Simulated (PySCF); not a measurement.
**Simulated absorption spectrum**

Compound: C₃H₁₁ClSi₂.
InChI=1S/C3H11ClSi2/c1-3(2)5-6-4/h3H,5-6H2,1-2H3

Method: PySCF, TDDFT B3LYP/def2-SVPD, vertical, gas phase, core orbitals frozen in the response. Isolated species at its PBE0-D3(BJ)/def2-SVP geometry (one conformer only). Torsions of this conformer, `[CH3:1][CH:2]([CH3:3])[SiH2:4][SiH2:5][Cl:6]`: C1–C2–Si4–Si5 -59°, C2–Si4–Si5–Cl6 179°.

Broadening: Gaussians 0.4 eV wide at half height, area fixed by f = 4.319×10⁻⁹ ∫ε dν̃. The width is an assumption, not a result. The curve ends short of the highest state used, and states not computed would add to its high-energy end.

E (eV), ε (L mol⁻¹ cm⁻¹) and a bar:
```
     5.26          4 
     5.29          7 
     5.32         13 
     5.36         26 
     5.39         43 
     5.43         80 
     5.46        122 
     5.49        182 
     5.53        294 #
     5.56        407 #
     5.60        598 #
     5.63        768 ##
     5.66        958 ##
     5.70       1224 ###
     5.73       1419 ###
     5.76       1595 ###
     5.80       1774 ####
     5.83       1853 ####
     5.87       1871 ####
     5.90       1818 ####
     5.93       1711 ####
     5.97       1504 ###
     6.00       1317 ###
     6.04       1051 ##
     6.07        857 ##
     6.10        678 #
     6.14        476 #
     6.17        356 #
     6.20        265 #
     6.24        188 
     6.27        162 
     6.31        167 
     6.34        200 
     6.37        260 #
     6.41        383 #
     6.44        509 #
     6.48        727 ##
     6.51        930 ##
     6.54       1167 ##
     6.58       1542 ###
     6.61       1873 ####
     6.64       2257 #####
     6.68       2870 ######
     6.71       3427 #######
     6.75       4331 #########
     6.78       5148 ###########
     6.81       6093 #############
     6.85       7541 ################
     6.88       8734 ##################
     6.92      10382 ######################
     6.95      11574 ########################
     6.98      12639 ###########################
     7.02      13719 #############################
     7.05      14182 ##############################
     7.08      14293 ##############################
     7.12      13866 #############################
```

Problem. Locate the maxima and give the states behind the curve.

Solution. 212 nm (5.86 eV), ε about 1900, made up of S1 (100%); 175 nm (7.07 eV), ε about 14000, made up of S6 (87%) (ε in L mol⁻¹ cm⁻¹; maxima over ε = 5, shares over 10%). The states used: S1 5.86 eV (f 0.028); S2 6.68 eV (f 0.0075); S3 6.70 eV (f 0.013); S4 6.90 eV (f 0.020); S5 6.95 eV (f 0.017); S6 7.10 eV (f 0.187); S7 7.54 eV (f 0.0050); S8 7.59 eV (f 0.024); S9 7.63 eV (f 0.031); S10 7.72 eV (f 0.021).

Problem. Coming from long wavelengths, where does ε first pass 100 L mol⁻¹ cm⁻¹?

Solution. At about 228 nm (5.45 eV), 0.41 eV below S1.

Problem. On this curve, what absorbance would a 10⁻⁴ mol/L sample give at 193 nm over a 1 cm path?

Solution. 193 nm is 6.424 eV, where ε is about 440 L mol⁻¹ cm⁻¹, so A = ε c l ≈ 0.044 (Beer–Lambert, with the gas-phase spectrum and the assumed width).

Problem. What would ε be at 7.07 eV, the highest of these maxima, with half the width (0.2 eV)?

Solution. About 25200 L mol⁻¹ cm⁻¹ against 14300, a factor of about 1.8; a lone state at its own centre would give exactly 2.

All these states lie below the vertical ionisation energy of 9.50 eV (ΔSCF).

The TDDFT B3LYP/def2-SVPD run behind this (17 atoms in its input) needed 3.4 min (wall time) on one thread (processor not recorded).
